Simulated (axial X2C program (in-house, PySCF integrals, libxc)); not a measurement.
## Which molecule has these constants?

Computed with an in-house all-electron X2C program for linear molecules (integrals from PySCF), spin-free (one-electron X2C) or two-component (2c: spin–orbit coupling with atomic mean-field Coulomb and Gaunt terms, which also bring small scalar terms), in Dyall basis sets with cores contracted in-house; open shells are unrestricted.

A two-component PBE0 calculation in a Dyall 3-zeta basis gave Re = 2.591 Å, ωe = 306.7 cm⁻¹, De = 2.07 eV, dipole magnitude 3.22 D, Ω = 1/2.

Problem. Which molecule is it?
A. MgBr
B. MgAt
C. MgCl
D. MgI

Solution. D. The others have MgCl 2.207 Å and 456.1 cm⁻¹ (Ω = 1/2); MgAt 2.709 Å and 261.1 cm⁻¹ (Ω = 1/2); MgBr 2.360 Å and 365.7 cm⁻¹ (Ω = 1/2).

Each entry is the lowest single determinant of a limited PBE0 search at one distance. De goes to single-determinant-based atoms at the same level (for ions the charge split of lowest energy) and is withheld (n/a) where an atom does not fit its ground term or J level. Main or longest-lived isotopes. Some light 2c atoms are not at their ground J level, so De misses part of their lowering (0.04 eV or less). The functionals have no current term, which raises determinants with orbital currents.

Time and hardware: 4 timed runs behind this (inputs of 2 atoms) took 5.4 to 15 s of wall time each, on one thread of Arm Neoverse N1 or Arm Neoverse V1 (where recorded). Some hosts were shared with other jobs.
